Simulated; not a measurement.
Species: Bh+. Configuration: [Rn] 5f14 6d4 7s2 (the NIST ground configuration). Method: scalar-relativistic Kohn-Sham, PBE, spin-unpolarised, spherical densities, finite nucleus; Fermi nuclear charge, rms radius 5.97 fm (estimated from 0.836 A^(1/3) + 0.57 fm); computed with a radial shooting solver on a logarithmic mesh with Libxc functionals.

Unscreened Slater integrals over Kohn-Sham orbitals (cm^-1).

\begin{tabular}{lr}
integral & value \\ \hline
F0(6d,6d) & 97090 \\
F2(6d,6d) & 50880 \\
F4(6d,6d) & 33672 \\
F0(6d,7s) & 81625 \\
G2(6d,7s) & 30808 \\
F0(6d,5f) & 123000 \\
F2(6d,5f) & 35066 \\
F4(6d,5f) & 17271 \\
G1(6d,5f) & 13476 \\
G3(6d,5f) & 11391 \\
G5(6d,5f) & 8973.6 \\
F0(6d,6p) & 114320 \\
F2(6d,6p) & 53787 \\
G1(6d,6p) & 58698 \\
G3(6d,6p) & 36749 \\
F0(7s,7s) & 73489 \\
F0(7s,5f) & 93650 \\
G3(7s,5f) & 4165.6 \\
F0(7s,6p) & 89425 \\
G1(7s,6p) & 10056 \\
F0(5f,5f) & 239530 \\
F2(5f,5f) & 121020 \\
F4(5f,5f) & 80108 \\
F6(5f,5f) & 59283 \\
F0(5f,6p) & 173860 \\
F2(5f,6p) & 71462 \\
G2(5f,6p) & 38101 \\
G4(5f,6p) & 29525 \\
F0(6p,6p) & 148970 \\
F2(6p,6p) & 81576 \\
\end{tabular}

Derived for the open shells (J is the average intra-shell exchange parameter used in DFT+U). 6d: Racah B = F2/49 - 5 F4/441 = 656.6 cm^-1, C = 35 F4/441 = 2672 cm^-1, C/B = 4.07, F4/F2 = 0.662, J = (F2 + F4)/14 = 6039 cm^-1.

The calculation behind this took 0.25 s on one thread (processor not recorded).
